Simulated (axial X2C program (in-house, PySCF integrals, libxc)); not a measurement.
**What spin–orbit coupling does to CmAt**

Computed with an axial X2C code built on PySCF integrals. Spin-free means the one-electron spin-free X2C Hamiltonian; two-component (2c) means X2C with spin–orbit coupling and atomic mean-field two-electron Coulomb and Gaunt terms, so the difference of the two also holds small scalar two-electron terms. Basis: Cm dyall-cv3z [15s17p11d8f4g], At dyall-cv3z [12s14p10d5f1g] (cores contracted in-house); Gaussian nuclei, density fitting, unrestricted open shells. Masses: Cm 247.070 u, At 209.987 u.

Spin-free state: M_S = 7/2, Λ = 0 (beyond evenly filled blocks: σα, π+α, π-α, δ+α, δ-α, φ+α, φ-α); fragments Cm + At.

```
level  Re (Å)  ωe (cm⁻¹)  De (eV)  μ (D)
 PBE0   2.947      129.3    3.555  -3.17
   HF   3.069      119.3    2.537  -3.82
B3LYP   2.984      123.4    3.452  -3.58
 TPSS   2.961      122.6    3.885  -3.64
PBE50   2.953      130.9    3.445  -3.32
```

Dipoles are positive if At is the positive end.

Two-component determinant lowest at the distance of the search:

Ω = 7/2 (⟨Sz⟩ = 3.39, ⟨Lz⟩ = 0.11 at PBE0); fragments Cm + At.

```json
{"level": "PBE0", "Re (Å)": "2.955", "ωe (cm⁻¹)": "127.5", "De (eV)": "2.734", "μ (D)": "-2.72"}
{"level": "HF", "Re (Å)": "3.072", "ωe (cm⁻¹)": "118.1", "De (eV)": "1.646", "μ (D)": "-3.69"}
{"level": "B3LYP", "Re (Å)": "2.994", "ωe (cm⁻¹)": "121.1", "De (eV)": "2.600", "μ (D)": "-3.08"}
{"level": "TPSS", "Re (Å)": "2.967", "ωe (cm⁻¹)": "120.7", "De (eV)": "n/a", "μ (D)": "-3.17"}
{"level": "PBE50", "Re (Å)": "2.956", "ωe (cm⁻¹)": "130.0", "De (eV)": "n/a", "μ (D)": "-2.91"}
```

From the two tables, how do the constants change at the PBE0 level (2c against spin-free)?

At the PBE0 level Re goes up by 0.008 Å and ωe decreases by 1.8 cm⁻¹; De changes by -0.821 eV.

The state is one determinant whose occupation by symmetry is held fixed; it was picked as the lowest of a PBE0 search that is not exhaustive. Dissociation energies refer to the lowest single-determinant-based atoms at the same level and basis. De is not given where an atomic determinant may have missed its ground term or J level, or where the truncated virtual space spoils (T). Density functionals use the spin component along the axis (collinear). Without a current term, density functionals place determinants with orbital angular momentum somewhat too high. With several unpaired electrons one determinant need not be a pure state. At some level and bond length an empty orbital lies below a filled one. Some points did not converge and are left out. This is the top spin component of a Σ state; components of lower Ω are not single determinants and can lie lower. The determinant is spin-polarised beyond a pure state at some levels (its spin-free form has ⟨S²⟩ too high), which makes Re and μ there less reliable. The stretched end of a curve changes character and is left out.

Timing: 10 timed runs behind this (inputs of 2 atoms) took 17 to 58 s of wall time each (median 41 s), on 2 threads of Arm Neoverse V2. The hosts were shared, so the times are rough.
